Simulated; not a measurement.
Input (CCSD(T)/aug-cc-pVDZ):

Input:
```yaml
crystal:
  periodic: [false, false, false]
  atoms:
    - {symbol: F, position_ang: [0.02722020, -1.74167924, 0.81447315]}
    - {symbol: H, position_ang: [-0.27119513, -0.90320344, 0.48307329]}
    - {symbol: C, position_ang: [0.58424244, 1.23050143, -0.57894731]}
    - {symbol: O, position_ang: [-0.61895812, 0.56120062, -0.17895063]}
    - {symbol: H, position_ang: [1.09338188, 0.69139374, -1.38099268]}
    - {symbol: H, position_ang: [1.22890241, 1.25398798, 0.29629386]}
    - {symbol: H, position_ang: [0.37196408, 2.25360901, -0.89522092]}
    - {symbol: H, position_ang: [-1.22182479, 0.50671241, -0.92812297]}
basis:
  gaussian:
    orbitals: aug-cc-pVDZ
magnetization: {spin_polarized: false}
correlation: {method: ccsd_t, electrons: outside_noble_gas}
output: {forces: true}
```

End of the output:

```
cycle   7  -16.69544787 eV  change    4.6e-5 eV  update   8.3e-5
cycle   8  -16.69540435 eV  change    4.4e-5 eV  update   3.0e-5
cycle   9  -16.69540221 eV  change    2.1e-6 eV  update   1.3e-5
perturbative correction -0.41982857 eV, -0.0154284153 hartree
the calculation of the forces begins
Total energy: -5870.45948994 eV, -215.7354071148 hartree
Atom 0 at     0.027220    -1.741679     0.814473 Å, force    -0.045917     0.116187    -0.027202 eV/Å
Atom 1 at    -0.271195    -0.903203     0.483073 Å, force     0.065944    -0.175959     0.041502 eV/Å
Atom 2 at     0.584242     1.230501    -0.578947 Å, force     0.003828     0.023674    -0.112932 eV/Å
Atom 3 at    -0.618958     0.561201    -0.178951 Å, force    -0.336928    -0.176187     0.323780 eV/Å
Atom 4 at     1.093382     0.691394    -1.380993 Å, force     0.204644    -0.219302    -0.333527 eV/Å
Atom 5 at     1.228902     1.253988     0.296294 Å, force     0.263900     0.004843     0.395167 eV/Å
Atom 6 at     0.371964     2.253609    -0.895221 Å, force    -0.086645     0.413976    -0.127630 eV/Å
Atom 7 at    -1.221825     0.506712    -0.928123 Å, force    -0.068824     0.012768    -0.159157 eV/Å
Dipole moment:    -0.047591     0.667282    -0.553620 e Å
```
